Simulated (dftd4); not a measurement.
H₄Al₂F₂, singlet, at a GFN2-xTB geometry (such geometries of metal compounds can be far from the true shape); D4 for pbe (dftd4).

The dftd4 input:
```
$ dftd4 mol.xyz --func pbe --charge 0 --json dftd4.json --noedisp

# file mol.xyz
8

Al     1.40167045    -0.00164256    -0.00836067
Al    -1.40167045     0.00164256     0.00836067
F      0.00129177     1.17161167    -0.01361247
H      2.06132009     0.01364526     1.37004547
H      2.04479231    -0.01845706    -1.39453758
F     -0.00129177    -1.17161167     0.01361247
H     -2.04479231     0.01845706     1.39453758
H     -2.06132009    -0.01364526    -1.37004547
```

Output, abridged:

```
                    ____  _____ _____     ____  _  _
      -------------|  _ \|  ___|_   _|---|  _ \| || |------------
     |             | | | | |_    | | ___ | | | | || |_           |
     |             | |_| |  _|   | ||___|| |_| |__   _|          |
     |             |____/|_|     |_|     |____/   |_|            |
     |             ===================================           |
     |            E. Caldeweyher, S. Ehlert & S. Grimme          |
     |          Mulliken Center for Theoretical Chemistry        |
     |                    University of Bonn                     |
      -----------------------------------------------------------

Rational (Becke-Johnson) damping: pbe-D4-ATM
---------------------
  s6         1.0000
  s8         0.9595
  s9         1.0000
  a1         0.3857
  a2         4.8069
 alp        16.0000
--------------------

Dispersion energy:      -5.1298236276435E-03 Eh

[Info] JSON dump of results written to 'dftd4.json'
```
